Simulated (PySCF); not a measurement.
ClCs, charge +1, doublet, at the geometry of the source list (a state made from the parent by changing its charge; the spin is typed, not shown lowest) (all electrons, no relativity).

PySCF was given this input:
```python
from pyscf import gto, scf, dft

mol = gto.Mole()
mol.atom = '''
    Cs   -0.896400   -0.791600   -0.841800
    Cl    0.896400    0.791600    0.841800
'''
mol.basis = '3-21g'
mol.charge = 1
mol.spin = 1
mol.verbose = 4
mol.build()

mf = dft.UKS(mol)
mf.xc = 'b3lyp'
mf.kernel()
```

Q: What does this run give for the total energy, Mulliken (on the basis functions themselves) charges in atom order, <S^2>, HOMO energy?

A: 
| Quantity | Result |
|---|---|
| total energy | -7990.6113 Eh |
| Mulliken (on the basis functions themselves) charges in atom order | Cs1 1.03, Cl2 -0.03 |
| <S^2> | 0.750 |
| HOMO energy | -13.71 eV |

These values belong to the state on which the SCF converged, which isn't shown to be the lowest.
